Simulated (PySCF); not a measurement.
Spectra and structures to be paired. Level of theory: TDDFT B3LYP/def2-SVPD, vertical, gas phase, core orbitals frozen in the response in PySCF. Geometries: PBE0-D3(BJ)/def2-SVP; one conformer of each isolated species. Triplets are in the Tamm–Dancoff approximation.

A. `C1C[C@@H]2[C@H](C1)O2`
B. `C1[P@H](=O)CC[C@@H]1C(F)(F)F`
C. `FB(F)[C@H]1CCC2(CC2)C1`
D. `CC(=O)C1CC1`

Lowest singlet levels (six at most, fewer where fewer were computed) with oscillator strengths:

1. 7.06 eV (f 0.007); 7.61 eV (f 0.004); 7.64 eV (f 0.057); 7.75 eV (f 0.015); 8.07 eV (f 0.003); 8.25 eV (f 0.001); T1 6.93 eV
2. 6.63 eV (f 0.005); 6.97 eV (f 0.009); 7.23 eV (f 0.038); 7.39 eV (f 0.017); 7.47 eV (f 0.004); 7.58 eV (f 0.004); T1 6.57 eV
3. 6.60 eV (f 0.002); 6.76 eV (f 0.011); 6.82 eV (f 0.006); 6.88 eV (f 0.026); 7.37 eV (f 0.013); 7.47 eV (f 0.027); T1 6.43 eV
4. 4.53 eV (f 0.000); 6.60 eV (f 0.025); 6.90 eV (f 0.148); 6.96 eV (f 0.017); 7.27 eV (f 0.014); 7.38 eV (f 0.022); T1 4.02 eV

Task: Which spectrum belongs to which structure?

Result: 1 = A, 2 = C, 3 = B, 4 = D.
- A: S1 at 7.06 eV, HOMO→LUMO (97%); Löwdin shares by element: HOMO oxygen 60%, carbon 24% or more (atoms not listed hold the other 16%); LUMO carbon 32% or more, hydrogen 9% or more (atoms not listed hold the other 59%); HOMO -7.41 and LUMO 0.50 eV; point group Cs.
- B: S1 at 6.60 eV, HOMO→LUMO (96%); Löwdin shares by element: HOMO oxygen 62%, carbon 17% or more, phosphorus 13%; LUMO hydrogen 33% or more, phosphorus 10% (atoms not listed hold the other 58%); HOMO -7.74 and LUMO -0.22 eV.
- C: S1 at 6.63 eV, HOMO→LUMO (99%); Löwdin shares by element: HOMO carbon 70% or more (atoms not listed hold the other 30%); LUMO boron 36%, fluorine 30%, carbon 9% or more (atoms not listed hold the other 25%); HOMO -7.53 and LUMO -0.14 eV.
- D: S1 at 4.53 eV, HOMO→LUMO (99%); S1 has the pattern of n→π* at C=O; HOMO -7.05 and LUMO -0.72 eV.
B and C have S1 within 0.03 eV of each other; their strongest listed levels stand at 7.47 eV (f 0.027) and 7.23 eV (f 0.038).

Timing: 4 timed runs behind this (TDDFT B3LYP/def2-SVPD; inputs of 14 to 21 atoms) took 31 s to 6.3 min of wall time each, on one thread of various AMD EPYC, Arm Neoverse and Intel Xeon processors (where recorded). Some hosts were shared with other jobs.
